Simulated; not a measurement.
CH₅F₂NSi (`NC(F)(F)[SiH3]`). Charge 0, multiplicity 1.

| atom | x (Å) | y (Å) | z (Å) |
| --- | --- | --- | --- |
| N1 | -0.3471 | 0.1512 | -1.5688 |
| C2 | -0.5378 | 0.4951 | -0.2044 |
| F3 | -0.3280 | 1.8413 | -0.0991 |
| F4 | -1.8528 | 0.2629 | 0.0861 |
| Si5 | 0.5460 | -0.3966 | 1.1208 |
| H6 | 0.5946 | 0.3625 | -1.8718 |
| H7 | -0.5470 | -0.8269 | -1.7320 |
| H8 | 1.9658 | -0.1138 | 0.7887 |
| H9 | 0.2220 | 0.0774 | 2.4875 |
| H10 | 0.2842 | -1.8531 | 0.9932 |

**Question.** What are the harmonic wavenumbers in cm⁻¹ at PBE0-D4/def2-TZVP (finite differences of forces, unscaled)? (Best estimate.)

**Answer.** Computed: 138, 170, 202, 227, 395, 472, 479, 630, 635, 709, 793, 898, 932, 936, 984, 1145, 1199, 1278, 1637, 2231, 2241, 2255, 3552, 3645.

**Question.** Is this a minimum?

**Answer.** Yes, all 24 modes are real.

**Question.** Give the ideal-gas thermochemistry at 298.15 K and 1 bar (rigid rotor, harmonic oscillator; point group Cs, symmetry number 1).

**Answer.** Zero-point energy 166.2 kJ/mol; H(298) − E = 186.3 kJ/mol; entropy 333.4 J/(mol·K), of which translation 165.9, rotation 110.5, vibration 57.0; G(298) − E = 86.8 kJ/mol.

**Question.** And at 400, 500, 600, 800 and 1000 K?

**Answer.** 
| T (K) | H − E (kJ/mol) | S (J/mol/K) | G − E (kJ/mol) |
| --- | --- | --- | --- |
| 400 | 198.2 | 367.7 | 51.1 |
| 500 | 211.8 | 398.0 | 12.8 |
| 600 | 226.8 | 425.3 | -28.4 |
| 800 | 260.1 | 473.1 | -118.4 |
| 1000 | 296.5 | 513.7 | -217.2 |

Wall-clock times of runs on this molecule (10 atoms): PBE0-D4/def2-TZVP relaxation, 16 s; PBE0-D4/def2-TZVP vibrational analysis, 1.9 min. They ran on 4 threads of Arm Neoverse V2 (where recorded). Some hosts were shared with other jobs. The program was a development build.
